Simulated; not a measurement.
The structure below was handed to an optimiser as a first guess. [SH2F]+, start shape: T-shaped, trans H/H.

```xyz
4

S     -0.4258     0.0000     0.0000
H     -0.4258     0.0000     1.4300
H     -0.4258     0.0000    -1.4300
F      1.2775     0.0000     0.0000
```
Charge +1, spin multiplicity 1.

Method: frozen-core MP2/def2-TZVP, restricted as run.

After 7 energy evaluations the energy has fallen by 141.3 kJ/mol and the intended bonds are there, in a shape that is trigonal planar. The end point (C2v): first-order saddle, 1302i cm⁻¹. The lowest imaginary mode moves mainly H2, H3. The symmetry of the start probably held the run here.
Followed downhill from there, the structure relaxes by a further 193.3 kJ/mol and now the bonds are those of the previous point, in a shape that is pyramidal, angles summing to 292° (now against before: corresponding bond angles differing by up to 37°). The end point (Cs): minimum.

Final distances S1–H2 1.355 Å, S1–H3 1.355 Å, S1–F4 1.545 Å; angles at S1 94, 99, 99°.

Bonds are judged by distance (1.2 times the sum of covalent radii, 1.32 for bridging hydrogen, 1.5 where pieces are held stiffly; atoms across a flat four-ring of two O, N, S or halogen bridges, and doubly bridged s-block atoms, are not joined).

The first relaxation and Hessian took around 19 core-seconds (rough).
